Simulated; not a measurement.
Ge+, 31 electrons, occupied as [Ar] 3d10 4s2 4p1.

Method: Dirac Kohn-Sham, exchange-only LDA, spin-unpolarised, spherical densities, finite nucleus; open shells fill j = l - 1/2 first; Fermi nuclear charge, rms radius 4.0742 fm; computed with a radial shooting solver on a logarithmic mesh with Libxc functionals.

Energy parts (Ry):
total: -4185.79413
kinetic: 4276.98178
electron-nucleus: -10097.83891
Hartree: 1782.05954
exchange: -146.99653

Orbitals (lengths in bohr, moments of r in powers of bohr; r(90%) holds 90 % of the orbital's charge):
orbital  occ.  eigenvalue (Ry)   <1/r>  r(90%)     <r^2>  small-component weight
1s1/2       2        -804.3844   32.34  0.0841  0.002981                1.34e-02
2s1/2       2        -101.1278   7.136   0.326   0.05216                2.59e-03
2p1/2       2        -90.10551   7.106   0.297   0.04043                2.58e-03
2p3/2       4        -87.76837   6.912   0.302   0.04192                2.53e-03
3s1/2       2        -12.85758   2.290   0.937    0.4518                5.94e-04
3p1/2       2         -9.22460   2.165   0.987    0.4841                5.45e-04
3p3/2       4         -8.90952   2.117    1.00    0.5006                5.31e-04
3d3/2       4         -2.73424   1.788    1.25    0.6919                4.00e-04
3d5/2       6         -2.69119   1.775    1.26    0.7023                3.96e-04
4s1/2       2         -1.38405  0.6445    3.06     4.773                7.10e-05
4p1/2       1         -0.76979  0.5077    3.92     7.629                4.52e-05
4p3/2       0         -0.75199  0.4987    3.99     7.875                4.39e-05

The highest occupied level is 4p1/2 at -10.473 eV. The electron density at the nucleus is 3.156e+04 e/bohr^3. Summed over all electrons, <r^2> = 28.39 bohr^2, which gives a Langevin (diamagnetic) susceptibility term of -22.5 x 10^-6 cm^3/mol. For comparison, the ionisation energy in NIST's Atomic Spectra Database is 15.935 eV (measured). In exact Kohn-Sham theory the highest level is minus the ionisation energy, but local and semilocal functionals leave it too shallow, through self-interaction and a potential that decays too fast; potentials with the right tail come closer. The density falls to 0.001 e/bohr^3 at r = 3.95 bohr.

Beside tabulated values, note that spin-unpolarised runs miss the spin-polarisation part of the exchange energy of open shells.

Cost: the run behind this took 0.13 s (wall time) on one thread (processor not recorded).
